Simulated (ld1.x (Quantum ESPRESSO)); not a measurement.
BP86 TM dataset for gold, scalar-relativistic all-electron reference.

- Element: gold (Au)
- Generator: ld1.x (Quantum ESPRESSO) 7.5
- Type: norm-conserving Troullier–Martins (Kleinman–Bylander form)
- Functional: BP86
- Relativity: scalar-relativistic
- Frozen core: [Kr] 4d10 4f14
- Valence charge: 19
- Reference configuration: 5s2 5p6 5d10 6s1 6p0
- Partial waves: 5s (bound): rc 1.40 bohr; 5p (bound): rc 1.55 bohr; 5d (bound): rc 1.90 bohr
- Local potential: the d channel
- Core correction: a·sin(br)/r model core, default radius (core density twice the valence density)

Occupied shells without a wave of their own: 6s. They enter only through the test configuration that unscreens the potential, and ld1.x also counts them in the model core charge.

All-electron outer shells of the reference configuration (BP86, scalar-relativistic, ld1.x):

```csv
shell,level (eV),outermost node (bohr),outermost maximum (bohr)
4d,-326.08,0.20,0.41
5s,-108.58,0.48,0.84
4f,-81.33,–,0.37
5p,-59.94,0.52,0.96
5d,-7.01,0.56,1.21
6s,-5.94,1.11,2.32
6p,-0.80,1.32,3.55
```

Calculated quality:

```
Cutoffs needed           : 90 Ry and 140 Ry (the cutoffs (Ry, on a coarse ladder) from which the occupation-weighted sum of valence levels, in a spherical-Bessel basis at the reference potential, stays within 10 and 1 mRy of its value at 400 Ry)
Ghost test               : no extra level below or beside the all-electron valence levels (s, p, d, f tested) (spherical-Bessel basis up to 400 Ry, 20 bohr box)
Largest excitation error : +824 meV (all-electron minus pseudo) for 5s2 5p6 5d8 6s0 6p0, out of 7 test configurations
```

The potential misses its own reference levels by up to 0.6 eV. ld1.x takes every shell without a wave as core, so the model core holds the 6s electrons as well and exchange and correlation see them twice. This cancels in the reference configuration, but the file is broken for other ones, and its errors say nothing about a proper core correction.

Generation and tests took about 1.8 s on one core of a shared server CPU.
